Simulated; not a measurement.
Species: H₁₆F₂Ge₈, SMILES `[F][GeH2][GeH2][GeH2][GeH2][GeH2][GeH2][GeH2][GeH2][F]` (charge 0, multiplicity 1).

Problem. Give a relaxed geometry from PBE-D3(BJ)/def2-SVP.

Solution. One answer among several that fit: the end point of this relaxation, one of several conformers (outside a Z-matrix the atoms follow the SMILES, hydrogens last).
Z-matrix (Å, degrees):
```
Ge
H 1 1.5549
H 1 1.5550 2 107.58
Ge 1 2.4428 2 109.07 3 -118.00
H 4 1.5549 1 109.74 2 -62.98
H 4 1.5550 5 107.56 1 119.14
Ge 1 2.4431 2 109.32 3 118.71
H 7 1.5547 1 109.52 2 60.29
H 7 1.5548 8 107.68 1 -119.18
Ge 7 2.4429 8 109.30 9 -118.38
H 10 1.5551 7 109.61 8 -65.15
H 10 1.5553 11 107.47 7 118.73
Ge 10 2.4446 11 109.21 12 118.62
H 13 1.5525 10 109.30 11 58.82
H 13 1.5527 14 108.35 10 -119.25
Ge 13 2.4389 14 109.50 15 -119.26
F 16 1.7711 13 108.43 14 57.48
H 16 1.5548 17 105.93 13 121.16
H 16 1.5548 18 110.82 17 -114.43
Ge 4 2.4446 5 109.44 6 118.86
H 20 1.5526 4 109.25 5 60.64
H 20 1.5527 21 108.30 4 -118.96
Ge 20 2.4389 21 109.40 22 -119.12
F 23 1.7711 20 108.30 21 58.26
H 23 1.5548 24 105.92 20 121.13
H 23 1.5548 25 110.83 24 -114.43
```
